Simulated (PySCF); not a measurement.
## (E)-3-methyl-2-hexene (SMILES C/C=C(\C)CCC)

Geometry (Å), atoms numbered from 1 in this order:
```xyz
21

C    -2.347   -1.418    0.317
C    -1.131   -0.993   -0.446
C    -0.575    0.210   -0.362
C    -1.134    1.276    0.537
C     0.656    0.574   -1.144
C     1.874    0.808   -0.241
C     2.292   -0.459    0.493
H    -2.217   -1.244    1.384
H    -3.222   -0.849   -0.003
H    -2.553   -2.474    0.161
H    -0.700   -1.732   -1.108
H    -0.731    2.252    0.281
H    -2.219    1.317    0.458
H    -0.888    1.066    1.579
H     0.890   -0.223   -1.853
H     0.461    1.487   -1.713
H     2.704    1.161   -0.856
H     1.644    1.589    0.486
H     2.566   -1.238   -0.215
H     3.146   -0.263    1.137
H     1.473   -0.830    1.106
```

Level of theory: PySCF, GIAO CAM-B3LYP/pcSseg-1 magnetisability, rotational g tensor and spin-rotation constants, non-relativistic, gas phase. Geometry: GFN2-xTB.

Give the nuclear spin-rotation constants along the inertial axes (H = +C I·J) beside the isotropic shieldings.

Rotational constants 4.0345, 1.5419, 1.3695 GHz. A star marks the isotopologue with that one atom substituted, in its own axes.
| atom | isotope | Caa (kHz) | Cbb (kHz) | Ccc (kHz) | mean (kHz) | σ (ppm) |
| --- | --- | --- | --- | --- | --- | --- |
| H8 | 1H | -0.434 | -0.170 | 0.036 | -0.189 | 30.2 |
| H9 | 1H | -0.215 | -0.052 | -0.140 | -0.136 | 30.0 |
| H10 | 1H | -0.318 | -0.008 | -0.146 | -0.157 | 30.2 |
| H11 | 1H | -0.373 | 0.003 | -0.036 | -0.135 | 26.1 |
| H12 | 1H | -0.257 | -0.033 | -0.152 | -0.147 | 30.4 |
| H13 | 1H | 0.065 | -0.143 | -0.151 | -0.077 | 29.9 |
| H14 | 1H | -0.439 | -0.153 | 0.021 | -0.190 | 30.1 |
| H15 | 1H | -0.440 | -0.053 | -0.056 | -0.183 | 30.0 |
| H16 | 1H | -0.426 | 0.010 | -0.105 | -0.174 | 29.4 |
| H17 | 1H | -0.023 | -0.172 | -0.102 | -0.099 | 30.4 |
| H18 | 1H | -0.425 | -0.074 | -0.053 | -0.184 | 30.4 |
| H19 | 1H | -0.461 | -0.066 | -0.070 | -0.199 | 31.3 |
| H20 | 1H | -0.114 | -0.174 | -0.080 | -0.123 | 30.8 |
| H21 | 1H | -0.060 | -0.164 | -0.105 | -0.110 | 30.7 |
| C1 | 13C* | 0.537 | 0.225 | 0.187 | 0.317 | 170.3 |
| C2 | 13C* | 1.377 | 0.466 | 0.420 | 0.754 | 54.3 |
| C3 | 13C* | 1.590 | 0.506 | 0.427 | 0.841 | 36.6 |
| C4 | 13C* | 0.628 | 0.202 | 0.196 | 0.342 | 167.6 |
| C5 | 13C* | 0.746 | 0.294 | 0.262 | 0.434 | 138.1 |
| C6 | 13C* | 0.608 | 0.237 | 0.207 | 0.351 | 162.1 |
| C7 | 13C* | 0.611 | 0.196 | 0.186 | 0.331 | 170.9 |

For the geometry as given, no vibrational averaging.

How do the rotational constants and the g tensor change when H8, H9, H10, H11, H12, H13, H14, H15, H16, H17, H18, H19, H20, H21 are replaced by deuterium?

Constants 3.0302, 1.2482, 1.1086 GHz; g -0.0059, -0.0030, -0.0001, against -0.0079, -0.0035, -0.0003 before.

Run time: the PySCF run behind this (21 atoms in its input) took 42 s on one thread of Arm Neoverse V2, with a peak memory of 1 GiB. The host was shared with other jobs.
